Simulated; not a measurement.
A set of 12 reactions (isomerisation), with CCSD(T)/CBS values in kJ/mol:

```tsv
reaction	ΔE
`CC1N=C1N` → `C=NC(C)=N`	-62.4
`[SiH3]/N=C\S` → `CS[Si]N`	-130.0
`CSC(C)(C)C` → `CC(C)(C)CS`	-4.8
`C=C(O)SC` → `CCSC=O`	-62.9
`C[O][AlH][CH2]F` → `C[CH2][Al]([OH])[F]`	-362.7
`B[SiH](F)C=C` → `FB1CC1[SiH3]`	-0.8
`BC([SiH3])Cl` → `BC[SiH2]Cl`	-175.2
`F[SiH]1[CH2][GeH2][O]1` → `O=[C]([SiH3])[GeH2][F]`	384.9
`[CH3][GeH]([F])[Cl]` → `[F][GeH2][CH2]Cl`	169.7
`C=C(C)CCC` → `C=CC(C)(C)C`	-0.6
`CCCBO` → `CBOCC`	28.8
`CN[SiH]([SiH3])Cl` → `N[SiH2]C[SiH2]Cl`	-78.6
```

Calculated with an electronic-structure code (gas phase, PBE0-D4/def2-TZVP geometries, no zero-point term in ΔE). CCSD(T)/CBS adds triple-zeta CCSD(T) − MP2 to the extrapolated MP2 energy (def2 sets, frozen cores). DFT in def2-TZVPP. B3LYP here is the variant with VWN-RPA as its local correlation; programs differ in this. For Ge outer-core shells are correlated without core-valence functions, which leaves a few kJ/mol of doubt a bond. Scalar relativity is left out up to krypton. One conformer a species, not always the lowest.

(1) Give the mean, mean absolute and largest difference (level minus CCSD(T)/CBS, kJ/mol) for: PBE-D4, r2SCAN-D4, PBE0-D4, B3LYP-D4, ωB97X-V, B2PLYP, r2SCAN, PBE0, HF/def2-TZVPP, CCSD/def2-TZVPP, CCSD(T)/def2-TZVPP, SCS-MP2/def2-QZVPP, MP2/CBS(def2), CCSD/CBS(def2). (Estimate.)

The largest T1 diagnostic in the set is 0.015, for `CCSC=O` (customary mark 0.02).

CCSD(T)/CBS is a level of theory with its own doubt, and the functionals carry their triple-zeta basis error, so these figures describe this set and don't rank the functionals.

Answers

(1) The program gave:
```tsv
level	mean	mean absolute	largest
PBE-D4	-0.3	14.5	-44.4
r2SCAN-D4	0.1	8.5	-19.7
PBE0-D4	0.8	9.3	-26.6
B3LYP-D4	0.0	9.8	-38.4
ωB97X-V	0.9	8.5	21.9
B2PLYP	-0.4	6.4	-20.8
r2SCAN	0.1	8.7	-19.7
PBE0	0.8	9.8	-26.8
HF/def2-TZVPP	2.2	13.3	24.6
CCSD/def2-TZVPP	-0.2	3.0	-6.5
CCSD(T)/def2-TZVPP	-0.5	3.6	-9.8
SCS-MP2/def2-QZVPP	0.3	3.1	10.4
MP2/CBS(def2)	-0.2	9.1	24.3
CCSD/CBS(def2)	0.3	1.6	3.3
```

Wall-clock times of runs on species here (8 to 18 atoms): PBE-D4/def2-TZVPP single point (24 runs), 1.2 to 9.5 s each on 2 to 4 threads, plus one NVIDIA H100 GPU for 4 of the runs; PBE0-D4/def2-TZVP vibrational analysis (11 runs), 84 s to 6.6 min each on 2 to 4 threads. They ran on various AMD EPYC, Arm Neoverse and Intel Xeon processors (where recorded). Some hosts and some GPUs were shared, so the times are rough. The program was a development build.
